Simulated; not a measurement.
No XXIII, configuration [Hg]. All-electron calculation, scalar-relativistic Kohn-Sham, PBEsol, spin-polarised, spherical densities, finite nucleus; Fermi nuclear charge, rms radius 5.9 fm (estimated from 0.836 A^(1/3) + 0.57 fm). Program: a radial shooting solver on a logarithmic mesh with Libxc functionals.

Normalised radial functions P(r) = r R(r), r in bohr:

| r | 5p | 5d | 6s |
|---|---|---|---|
| 0.001487 | 0.0169 | 0.0002 | 0.1592 |
| 0.002254 | 0.0320 | 0.0004 | 0.1880 |
| 0.003417 | 0.0599 | 0.0013 | 0.2069 |
| 0.005138 | 0.1082 | 0.0037 | 0.2006 |
| 0.007788 | 0.1895 | 0.0108 | 0.1468 |
| 0.01181 | 0.3084 | 0.0300 | 0.0249 |
| 0.0179 | 0.4405 | 0.0789 | -0.1537 |
| 0.02691 | 0.4901 | 0.1854 | -0.2940 |
| 0.0408 | 0.2844 | 0.3791 | -0.2187 |
| 0.06185 | -0.2568 | 0.5941 | 0.1590 |
| 0.09375 | -0.6749 | 0.5434 | 0.4213 |
| 0.141 | -0.1307 | -0.0854 | -0.0510 |
| 0.2137 | 0.8961 | -0.8384 | -0.5769 |
| 0.324 | 0.2536 | -0.3449 | 0.2580 |
| 0.4911 | -1.3952 | 1.1181 | 0.7065 |
| 0.7385 | -1.2422 | 1.3479 | -0.7709 |
| 1.119 | -0.2765 | 0.4511 | -1.1530 |
| 1.697 | -0.0120 | 0.0352 | -0.2560 |
| 2.572 | 0.0000 | 0.0003 | -0.0076 |

5p: eigenvalue -806.55 eV, 3 radial nodes at r = 0.0519, 0.148, 0.344 bohr, <r> = 0.597 bohr, 90 % of the charge inside 0.840 bohr. 5d: eigenvalue -639.63 eV, 2 radial nodes at r = 0.135, 0.358 bohr, <r> = 0.659 bohr, 90 % of the charge inside 0.938 bohr. 6s: eigenvalue -491.55 eV, 5 radial nodes at r = 0.0126, 0.0532, 0.137, 0.297, 0.613 bohr, <r> = 0.966 bohr, 90 % of the charge inside 1.33 bohr.

The calculation behind this took 0.46 s of wall time on one thread (processor not recorded).
